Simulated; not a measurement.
Final energies of [GaH2]+ ([GaH2+]) in kcal/mol relative to the state "singlet", each level at its own relaxed geometry (unnamed code in def2-TZVP; correlated levels with the program's default frozen cores; open shells unrestricted; singlets unrestricted at r2SCANh, unrestricted at CAM-B3LYP, restricted at MP2, restricted at CCSD(T)). An optimiser finds the nearest stationary point, so a lower structure may exist.

The multiplicity alone is fixed; the levels may sit in different spatial states of the open shells.

CCSD(T) started from a stationary point reached with r2SCANh/def2-TZVP; MP2 started from a stationary point reached with r2SCANh/def2-TZVP, and so inherits that basin.

The structure taken as zero, at frozen-core CCSD(T)/def2-TZVP:

```xyz
3

Ga     0.0000     0.0000     0.0000
H      0.2662    -1.5006     0.1046
H     -0.2662     1.5006    -0.1046
```
Charge +1, spin multiplicity 1.

```json
[
 {"state": "triplet", "ends at CCSD(T) as": "bonds of the start, bent, 72°, with the ligands H···H only 2.07 Å apart (C2v)", "r2SCANh": "64.4", "CAM-B3LYP": "69.5", "MP2": "72.1", "CCSD(T)": "71.8"},
 {"state": "singlet", "ends at CCSD(T) as": "bonds of the start, linear (D∞h)", "r2SCANh": "0.0", "CAM-B3LYP": "0.0", "MP2": "0.0", "CCSD(T)": "0.0"}
]
```
